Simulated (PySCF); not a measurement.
Constitutional and geometric isomers with formula C3H8Si. Isolated molecules, 0 K electronic values unless said otherwise. One relaxed conformer stands for each flexible species; it need not be the lowest. Strings in code marks are SMILES.

Calculation: PBE0-D3(BJ)/def2-TZVP in PySCF. All candidates: neutral, multiplicity 1. 

```
Property         Result
-------------  --------
dipole moment    0.80 D
HOMO–LUMO gap   7.39 eV
LUMO           -0.22 eV
```

Task: Name which member has these values.
A) `CC(C)=[SiH2]`
B) `C=[Si](C)C`
C) `C/C=[SiH]\C`
D) `C=C(C)[SiH3]`

Result: D, `C=C(C)[SiH3]`. The others give `C=[Si](C)C`: 2.08 D, 5.81 eV, -0.10 eV; `C/C=[SiH]\C`: 1.29 D, 5.33 eV, -0.48 eV; `CC(C)=[SiH2]`: 0.17 D, 4.90 eV, -0.95 eV
